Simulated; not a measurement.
Consider the substitution at a C–Sn bond: `[SiH3]/N=[CH]\[SnH3]` + NH₃ → `N/C=N/[SiH3]` + `[SnH4]`.

Program: an electronic-structure code. Geometries: PBE0-D4/def2-TZVP. ΔE: electronic, gas phase. CCSD(T)/CBS adds triple-zeta CCSD(T) − MP2 to the extrapolated MP2 energy (def2 sets, frozen cores). This one scheme is used for every species. Double bonds are as drawn, so ΔE can hold a change between cis and trans. Functionals use def2-TZVPP. Elements past krypton have def2 core potentials. For Sn outer-core shells are correlated without core-valence functions, which leaves a few kJ/mol of doubt a bond. Each species was taken in one conformer, which may not be the lowest.

CCSD(T)/CBS gives -38.7 kJ/mol.

**Question.** Another level gave -60.5 kJ/mol. Which?
A. PBE-D4/def2-TZVPP
B. HF/def2-TZVPP
C. PBE0/def2-TZVPP
D. PBE/def2-TZVPP

**Answer.** D. PBE -60.5, PBE0 -65.3, PBE-D4 -56.0, HF/def2-TZVPP -71.6 kJ/mol.

Largest T1 diagnostic among the species: 0.015.

In def2-TZVPP, CCSD(T) changes the Hartree–Fock value by +27.4 kJ/mol (the triples alone add +3.2 kJ/mol) and MP2 changes it by +24.8 kJ/mol. From PBE to PBE0 (25 % exact exchange), in def2-TZVPP and without D4, ΔE moves by −4.7 kJ/mol.

CCSD(T)/CBS has its own doubt, a few kJ/mol and more with outer-core shells, so smaller differences from it don't rank the levels.

Wall times of runs on species here (4 to 11 atoms): PBE0-D4/def2-TZVPP single point (4 runs), 0.46 to 2.8 s each on 2 to 4 threads; PBE0-D4/def2-TZVP vibrational analysis (3 runs), 7.5 to 74 s each on 2 threads. They ran on various AMD EPYC, Arm Neoverse and Intel Xeon processors. The hosts were shared, and the program was a development build.
